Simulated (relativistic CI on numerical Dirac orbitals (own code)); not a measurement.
Inner-shell lines of Rf70+

Calculated at this level of theory: Dirac-Coulomb-Breit CI, KLI orbitals optimised for each configuration, a model potential for QED, valence Slater integrals scaled by 0.9 (own radial code, finite nucleus).

Configuration list (outside the closed core 2s2 2p6 3s2 3p6 3d10): 1s2 4s2 4p4, 1s 4s2 4p5, 1s 4s2 4p4 5p, 1s2 4s 4p5, 1s 4s 4p6, 1s 4s 4p5 5p. Levels of other configurations are missing.

The table holds the strongest lines. The upper levels have an inner-shell vacancy. Auger decay, open to those above the ionisation limit, is not computed, and radiative decays to configurations outside the model are missing too. Absolute energies can be off by a few tenths of a per cent, and at this charge the scaling can make term splittings too narrow, so close lines can change order. LS names give the leading component, which can be well under half, for lower levels too. Brackets number the levels in order of energy.

```
    λ (Å)                     Upper                 Lower   A (s⁻¹)  gA (s⁻¹)
0.0797199     1s 4s2 4p5 3P°_2 [10]  1s2 4s2 4p4 1D_2 [4]  1.88e+15  9.40e+15
0.0797169     1s 4s2 4p5 1P°_1 [11]  1s2 4s2 4p4 1D_2 [4]  3.29e+15  9.86e+15
0.0797166     1s 4s2 4p5 3P°_2 [10]  1s2 4s2 4p4 3P_1 [3]  1.93e+15  9.63e+15
0.0794105     1s 4s2 4p5 1P°_1 [11]  1s2 4s2 4p4 1S_0 [2]  3.00e+15  9.01e+15
0.0794064     1s 4s2 4p5 3P°_2 [10]  1s2 4s2 4p4 3P_2 [1]  4.55e+15  2.27e+16
0.0794034     1s 4s2 4p5 1P°_1 [11]  1s2 4s2 4p4 3P_2 [1]  7.43e+15  2.23e+16
0.0793972     1s 4s2 4p5 3P°_1 [12]  1s2 4s2 4p4 1D_2 [4]  7.52e+15  2.26e+16
0.0793968       1s 4s 4p6 1S_0 [15]  1s2 4s 4p5 1P°_1 [6]  8.64e+15  8.64e+15
0.0793967       1s 4s 4p6 3S_1 [14]  1s2 4s 4p5 3P°_2 [5]  7.49e+15  2.25e+16
0.0793876     1s 4s2 4p5 3P°_0 [13]  1s2 4s2 4p4 3P_1 [3]  9.02e+15  9.02e+15
0.0784976  1s 4s2 4p4 5p 3D°_3 [16]  1s2 4s2 4p4 3P_2 [1]  1.12e+15  7.84e+15
0.0784945    1s 4s 4p5 5p 3D_3 [40]  1s2 4s 4p5 3P°_2 [5]  1.13e+15  7.89e+15
0.0784868  1s 4s2 4p4 5p 3D°_3 [35]  1s2 4s2 4p4 1D_2 [4]  1.13e+15  7.90e+15
0.0783506  1s 4s2 4p4 5p 3P°_2 [26]  1s2 4s2 4p4 3P_2 [1]  2.39e+15  1.19e+16
0.0783499  1s 4s2 4p4 5p 3D°_3 [27]  1s2 4s2 4p4 3P_2 [1]  2.12e+15  1.48e+16
0.0783491    1s 4s 4p5 5p 5P_3 [64]  1s2 4s 4p5 3P°_2 [5]  1.17e+15  8.22e+15
0.0783464    1s 4s 4p5 5p 3P_1 [65]  1s2 4s 4p5 3P°_2 [5]  2.63e+15  7.88e+15
0.0783436    1s 4s 4p5 5p 3D_3 [66]  1s2 4s 4p5 3P°_2 [5]  1.28e+15  8.96e+15
0.0783396  1s 4s2 4p4 5p 3D°_2 [53]  1s2 4s2 4p4 3P_1 [3]  2.03e+15  1.01e+16
 0.078335  1s 4s2 4p4 5p 3F°_3 [58]  1s2 4s2 4p4 1D_2 [4]  1.76e+15  1.23e+16
```

Timing: the run behind this took 0.3 s of wall time on one thread (processor not recorded).
